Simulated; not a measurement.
Coupled-cluster diagnostics for Cu(C2H4)Cl (C2H4ClCu).

Geometry of the singlet (PBE-D4/def2-SVP):

```xyz
8

Cu    0.913   -0.101    0.815
C    -0.968    0.062    0.068
C    -0.043    0.049   -0.969
H    -1.500   -0.856    0.372
H    -1.373    1.011    0.460
H     0.312    0.987   -1.431
H     0.185   -0.880   -1.519
Cl    2.474   -0.273    2.204
```

Correlated methods freeze 16 core orbitals.

(1) Estimate the CCSD(T) correlation energy, the shares of MP2 and (T), T1 and the reference's ⟨S²⟩ for: charge 0, singlet, own geometry in def2-TZVPP; and the rough time on 4 threads of Arm Neoverse V2 on a shared host.

Answers

(1) 
```json
{"state": "charge 0, singlet, own geometry", "basis": "def2-TZVPP", "correlation (eV)": "-29.430", "MP2 share (%)": "99.7", "(T) share (%)": "4.7", "T1": "0.024", "⟨S²⟩ (pure)": "0.00 (0.00)", "wall time": "97 s"}
```
Customary marks for T1 are 0.02 (closed shells), 0.045 (open shells) and about 0.05 (3d metals). T1 exceeds 0.02 in 1 of 1 rows and 0.045 in 0; the higher it lies, the less the single-reference result can be trusted.
